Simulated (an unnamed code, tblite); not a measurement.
Forces on trans-Ge(NCMe)2Cl4 (C₄H₆Cl₄GeN₂) at its PBE-D4/def2-SVP geometry. Charge 0, multiplicity 1.

The xTB rows come from tblite.

GFN1-xTB (tblite), largest force 2.69 eV/Å:

```xyz
17
positions Å, forces eV/Å
Ge   -0.004    0.009   -0.004   -0.003    0.001    0.000
N    -0.188   -0.959   -1.890   -0.193   -1.261   -2.366
C    -0.267   -1.510   -2.911    0.128    0.901    1.667
C    -0.366   -2.197   -4.183   -0.018   -0.146   -0.264
H     0.325   -1.735   -4.916   -0.353   -0.228    0.390
H    -1.402   -2.128   -4.570    0.532   -0.027    0.213
H    -0.097   -3.264   -4.058   -0.137    0.555   -0.050
N     0.180    0.973    1.883    0.207    1.238    2.377
C     0.266    1.512    2.909   -0.139   -0.881   -1.677
C     0.372    2.184    4.189    0.020    0.143    0.266
H    -0.211    1.635    4.954    0.298    0.273   -0.407
H    -0.022    3.217    4.107    0.201   -0.537    0.028
H     1.433    2.228    4.506   -0.544   -0.030   -0.177
Cl   -0.639    1.959   -0.935    0.060   -0.185    0.085
Cl    0.627   -1.944    0.924   -0.052    0.193   -0.087
Cl    2.148    0.491   -0.462   -0.207   -0.054    0.048
Cl   -2.156   -0.470    0.457    0.201    0.044   -0.046
```

GFN2-xTB (tblite), largest force 2.98 eV/Å:

```
Ge -0.003 0.003 -0.001
N -0.215 -1.397 -2.621
C 0.084 0.595 1.101
C 0.022 0.135 0.256
H -0.338 -0.181 0.455
H 0.523 0.015 0.283
H -0.127 0.581 0.027
N 0.230 1.372 2.633
C -0.092 -0.581 -1.108
C -0.023 -0.133 -0.257
H 0.284 0.226 -0.472
H 0.189 -0.562 -0.049
H -0.536 -0.069 -0.248
Cl -0.006 0.019 -0.010
Cl 0.012 -0.015 0.008
Cl 0.019 -0.002 -0.001
Cl -0.023 -0.006 0.004
```

PBE0-D4/def2-TZVP (unnamed code), largest force 2.53 eV/Å:

```
Ge -0.004 0.002 0.000
N -0.162 -1.208 -2.217
C 0.152 1.120 2.058
C -0.022 -0.166 -0.304
H -0.329 -0.195 0.405
H 0.504 -0.005 0.238
H -0.126 0.543 -0.009
N 0.181 1.177 2.233
C -0.167 -1.092 -2.072
C 0.024 0.162 0.306
H 0.278 0.237 -0.421
H 0.186 -0.525 -0.012
H -0.516 -0.048 -0.205
Cl 0.103 -0.316 0.148
Cl -0.095 0.325 -0.150
Cl -0.352 -0.086 0.079
Cl 0.347 0.076 -0.078
```

Wall-clock times with 17 atoms in the input: PBE0-D4/def2-TZVP single point in the unnamed code, 42 s on 4 threads, on Arm Neoverse V1. The times give a sense of scale. The hosts were shared with other jobs. The unnamed code was a development build.
